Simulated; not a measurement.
Cr3+, 21 electrons, occupied as [Ar] 3d2.75 4d0.25 (fractional occupations, a model configuration). Method: Dirac Kohn-Sham, revPBE, spin-unpolarised, spherical densities, point nucleus; open shells are shared between the two j in proportion to 2j + 1; computed with a radial shooting solver on a logarithmic mesh with Libxc functionals.

Unscreened Slater integrals over Kohn-Sham orbitals (eV). Large and small components are both included. Empty in this configuration: 4s1/2.

integral           value
F0(4d5/2,4d5/2)   6.6529
F2(4d5/2,4d5/2)   3.4640
F4(4d5/2,4d5/2)   2.3310
F0(4d5/2,4d3/2)   6.6566
F2(4d5/2,4d3/2)   3.4660
G2(4d5/2,4d3/2)   3.4658
G4(4d5/2,4d3/2)   2.3322
F0(4d5/2,3d5/2)   8.8655
F2(4d5/2,3d5/2)   1.8138
F4(4d5/2,3d5/2)  0.83326
G0(4d5/2,3d5/2)  0.75280
G2(4d5/2,3d5/2)  0.78381
G4(4d5/2,3d5/2)  0.57408
F0(4d5/2,3d3/2)   8.8685
F2(4d5/2,3d3/2)   1.8110
G2(4d5/2,3d3/2)  0.78341
G4(4d5/2,3d3/2)  0.57347
F0(4d5/2,4s1/2)   7.7599
G2(4d5/2,4s1/2)   2.6817
F0(4d3/2,4d3/2)   6.6603
F2(4d3/2,4d3/2)   3.4681
F0(4d3/2,3d5/2)   8.8728
F2(4d3/2,3d5/2)   1.8155
G2(4d3/2,3d5/2)  0.78221
G4(4d3/2,3d5/2)  0.57321
F0(4d3/2,3d3/2)   8.8757
F2(4d3/2,3d3/2)   1.8127
G0(4d3/2,3d3/2)  0.75254
G2(4d3/2,3d3/2)  0.78297
F0(4d3/2,4s1/2)   7.7665
G2(4d3/2,4s1/2)   2.6931
F0(3d5/2,3d5/2)   22.969
F2(3d5/2,3d5/2)   10.841
F4(3d5/2,3d5/2)   6.7882
F0(3d5/2,3d3/2)   22.998
F2(3d5/2,3d3/2)   10.853
G2(3d5/2,3d3/2)   10.846
G4(3d5/2,3d3/2)   6.7917
F0(3d5/2,4s1/2)   12.563
G2(3d5/2,4s1/2)   1.6102
F0(3d3/2,3d3/2)   23.028
F2(3d3/2,3d3/2)   10.865
F0(3d3/2,4s1/2)   12.568
G2(3d3/2,4s1/2)   1.6025
F0(4s1/2,4s1/2)   10.138

Timing: the run behind this took 0.1 s on one thread (processor not recorded).
